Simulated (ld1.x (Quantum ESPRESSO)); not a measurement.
## Building the PAW potential for Te (Z = 52) (BLYP, scalar-relativistic).

```
Element                 : Te
Generator               : ld1.x (Quantum ESPRESSO) 7.5
Type                    : PAW
Functional              : BLYP
Relativity              : scalar-relativistic
Frozen core             : [Kr] 4d10
Valence charge          : 6
Reference configuration : 5s2 5p4
Partial waves           : 5s (bound): rcut 1.70, rcutus 1.85 bohr; 5s channel at 0.15 Ry: rcut 1.70, rcutus 1.85 bohr; 5p (bound): rcut 1.95, rcutus 2.40 bohr; 5p channel at 0.85 Ry: rcut 1.95, rcutus 2.40 bohr; 5d channel at 0.2 Ry: rcut 1.45, rcutus 1.90 bohr
Local potential         : all-electron potential smoothed inside 2.10 bohr (lloc = -1)
Core correction         : Bessel-smoothed model core, default radius (core density twice the valence density)
Augmentation charge     : GAUSS, radius 1.15 bohr
```

All-electron outer shells of the reference configuration (BLYP, scalar-relativistic, ld1.x):

| shell | level (eV) | outermost node (bohr) | outermost maximum (bohr) |
| --- | --- | --- | --- |
| 4p | -114.12 | 0.38 | 0.74 |
| 4d | -41.42 | 0.36 | 0.81 |
| 5s | -14.99 | 0.91 | 1.80 |
| 5p | -5.80 | 1.00 | 2.17 |

(1) Does this generation succeed?

Answers

(1) No. ld1.x (Quantum ESPRESSO) 7.5 stopped with "new_paw_hamiltonian: negative rho": the spherical valence density built from the smooth waves and the augmentation charge turned negative at some radius.

Run time: the run behind this lasted 0.13 s of wall time on one thread (processor not recorded).
